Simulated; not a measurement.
The aim was a calculation of C4H13OSi2, charge +1, singlet, geometry from GFN2-xTB (a state made from the parent by changing its charge) with WB97X/STO-3G.

Here is a job for the program.
Input:
```yaml
crystal:
  periodic: [false, false, false]
  atoms:
    - {symbol: C, position: [2.86515613, -0.96154363, 0.61130205]}
    - {symbol: Si, position_ang: [1.55035669, 0.17095118, -0.10480136]}
    - {symbol: C, position_ang: [1.87778186, 1.70436206, -1.13878481]}
    - {symbol: O, position_ang: [0.06605082, -0.19759096, 0.18624518]}
    - {symbol: Si, position_ang: [-1.62845232, -0.52782508, 0.44122636]}
    - {symbol: C, position_ang: [-2.31400278, 1.12660654, 1.04837335]}
    - {symbol: C, position_ang: [-2.22017945, -1.06852531, -1.27129565]}
    - {symbol: H, position_ang: [3.31049285, -0.53127624, 1.50783718]}
    - {symbol: H, position_ang: [2.44733487, -1.93069133, 0.88608136]}
    - {symbol: H, position_ang: [3.67770529, -1.13097146, -0.09361661]}
    - {symbol: H, position_ang: [1.01215334, 2.36732624, -1.15514938]}
    - {symbol: H, position_ang: [2.10906473, 1.44260372, -2.17092771]}
    - {symbol: H, position_ang: [2.72803022, 2.26995542, -0.76051092]}
    - {symbol: H, position_ang: [-1.51844973, -1.58093673, 1.44480244]}
    - {symbol: H, position_ang: [-3.35720140, 1.02680467, 1.33288060]}
    - {symbol: H, position_ang: [-2.26377103, 1.89653478, 0.28089414]}
    - {symbol: H, position_ang: [-1.77712957, 1.49405564, 1.91964961]}
    - {symbol: H, position_ang: [-3.26413024, -1.36553785, -1.23888408]}
    - {symbol: H, position_ang: [-2.13621373, -0.26793822, -2.00360067]}
    - {symbol: H, position_ang: [-1.65548810, -1.91836414, -1.64693723]}
basis:
  gaussian:
    orbitals: STO-3G
hamiltonian:
  xc: {name: wB97X}
total_charge: 1
```

What the program printed (banner, timings and long lists left out):

```
Error: invalid value for `crystal.atoms`: an atom of a molecule in open space has symbol and position_ang alone
```

Problem. Find the mistake and give the fix.

Solution. position was typed without its unit. The program stops before any SCF cycle: `Error: invalid value for 'crystal.atoms': an atom of a molecule in open space has symbol and position_ang alone`. Mend: position_ang.
```diff
   atoms:
-    - {symbol: C, position: [2.86515613, -0.96154363, 0.61130205]}
+    - {symbol: C, position_ang: [2.86515613, -0.96154363, 0.61130205]}
```
The mended run converges to -804.70902 Eh.
